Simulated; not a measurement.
Reaction (hydrogenolysis of a B–O bond): `N[SiH](Cl)BO` + H₂ → `B[SiH](N)Cl` + H₂O

Gas-phase electronic energies from the program, PBE0-D4/def2-TZVP geometries. CCSD(T)/CBS is the MP2 limit (def2-TZVPP, def2-QZVPP) plus CCSD(T) − MP2 in def2-TZVPP, frozen cores. This one scheme is used for every species. Functionals use def2-TZVPP. B3LYP here is the variant with VWN-RPA as its local correlation; programs differ in this. One conformer a species, not always the lowest. Close contacts that the SMILES don't draw, and that count in the energies: Cl···B 2.18 Å in `B[SiH](N)Cl`.

`N[SiH](Cl)BO`:

```xyz
10

N    -0.715    0.779    1.374
Si   -0.118    0.888   -0.219
Cl    1.742    1.838   -0.394
B     0.226   -0.959   -0.964
O     0.345   -1.967   -0.072
H    -0.359    0.063    1.987
H    -1.011    1.594    1.886
H    -1.037    1.760   -0.990
H     0.372   -1.178   -2.138
H     0.556   -2.818   -0.470
```

H₂:

Z-matrix (Å, degrees):
```
H
H 1 0.746
```

`B[SiH](N)Cl`:

```xyz
9

B     0.302   -1.173   -1.040
Si   -0.448    0.370   -0.137
N    -0.421    0.608    1.534
Cl    1.479    0.660   -1.192
H    -0.021   -1.430   -2.158
H     0.984   -1.920   -0.405
H    -1.319    1.415   -0.718
H    -0.612    1.498    1.964
H     0.055   -0.028    2.152
```

H₂O:

Z-matrix (Å, degrees):
```
O
H 1 0.960
H 1 0.960 2 105.1
```

| level | ΔE (kJ/mol) |
| --- | --- |
| PBE-D4 | 116.3 |
| ωB97X-V | 131.9 |
| ωB97M-V | 127.2 |
| r2SCAN | 124.6 |
| B3LYP | 130.8 |
| MP2/def2-QZVPP | 128.5 |
| HF/CBS(def2) | 152.9 |
| MP2/CBS(def2) | 127.7 |

**Question.** What does CCSD(T)/CBS give? (Best estimate.)

**Answer.** The calculation gave: +127.9 kJ/mol. The listed levels differ from it by -11.6, 4.0, -0.7, -3.3, 2.9, 0.6, 25.0, -0.2 kJ/mol.

Largest T1 diagnostic among the species: 0.012.

From PBE to PBE0 (25 % exact exchange), in def2-TZVPP and without D4, ΔE moves by +3.1 kJ/mol. In def2-TZVPP, CCSD(T) changes the Hartree–Fock value by −23.1 kJ/mol (the triples alone add −2.3 kJ/mol) and MP2 changes it by −23.3 kJ/mol.

CCSD(T)/CBS has its own doubt, a few kJ/mol and more with outer-core shells, so smaller differences from it don't rank the levels.

Wall-clock times of runs on species here (2 to 10 atoms): B97M-V/def2-TZVPP single point (3 runs), 0.15 to 7.5 s each on 2 threads; PBE0-D4/def2-TZVP vibrational analysis (3 runs), 0.15 to 88 s each on 2 threads; PBE0-D4/def2-TZVPP single point (4 runs), 0.05 to 3.2 s each on 2 to 4 threads; wB97X-V/def2-TZVPP single point (4 runs), 0.15 to 8 s each on 2 to 4 threads; PBE0-D4/def2-TZVP relaxation (4 runs), 0.15 to 35 s each on 2 to 4 threads; CCSD(T)/def2-TZVPP single point (4 runs), 0.1 s to 2.4 min each on 2 to 4 threads. They ran on AMD EPYC 9B14 or Arm Neoverse V1 (where recorded). Some hosts were shared, so the times are rough. The program was a development build.
